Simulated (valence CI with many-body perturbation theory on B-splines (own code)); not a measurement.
# Ds105+: fill in the table

Calculated by valence CI with perturbative core correlation (CI+MBPT): three valence electrons over a frozen Dirac-Fock core [He], a basis of 11 s, 11 p, 9 d, 7 f, 5 g, 2 h, 1 i functions for each j, with the one-electron correlation potential Σ1 (screened to all orders), the two-electron term Σ2, the three-electron term Σ3, Breit, model QED; selected single and double excitations, second order for the rest (own B-spline code, finite nucleus).

No measured spectrum was set against this ion. As an estimate, large intervals hold to a few tenths of a per cent, small ones and those within an open d or f shell to about a per cent.

```
                     Level  E (Ry)
        (2s^2 2p1/2) J=1/2     0.0
        (2s 2p1/2^2) J=1/2    37.6
        (2s^2 2p3/2) J=3/2   760.0
(2s 2p1/2 2p3/2) J=3/2 [a]   784.4
    (2s 2p1/2 2p3/2) J=5/2   787.0
(2s 2p1/2 2p3/2) J=3/2 [b]   797.9
    (2s 2p1/2 2p3/2) J=1/2   798.3
     (2p1/2^2 2p3/2) J=3/2       ?
        (2s 2p3/2^2) J=5/2  1546.8
        (2s 2p3/2^2) J=1/2       ?
        (2s 2p3/2^2) J=3/2  1561.7
     (2p1/2 2p3/2^2) J=3/2       ?
     (2p1/2 2p3/2^2) J=5/2  1589.2
     (2p1/2 2p3/2^2) J=1/2  1597.6
           (2s^2 3s) J=1/2       ?
        (2s^2 3p1/2) J=1/2  2171.2
   (2s 2p1/2 3s) J=1/2 [a]  2183.0
       (2s 2p1/2 3s) J=3/2       ?
   (2s 2p1/2 3s) J=1/2 [b]       ?
(2s 2p1/2 3p1/2) J=1/2 [a]  2191.8
```

Levels are named by their leading jj configuration (3d3/2^4 stands for four electrons in 3d with j = 3/2), which in mixed levels can hold well under half, so a name can repeat and another be missing. Letters in brackets count levels of one name in rising energy.

(1) The levels stand in rising order. What does the calculation give for the missing energies?

Answers

(1) (2p1/2^2 2p3/2) J=3/2 835.7; (2s 2p3/2^2) J=1/2 1561.5; (2p1/2 2p3/2^2) J=3/2 1588.3; (2s^2 3s) J=1/2 2160.1; (2s 2p1/2 3s) J=3/2 2185.2; (2s 2p1/2 3s) J=1/2 [b] 2190.9.

The calculation behind this took 1.7 min of wall time on one thread of Intel Xeon Platinum 8488C (Sapphire Rapids). The host was shared with other jobs, which can slow a run.
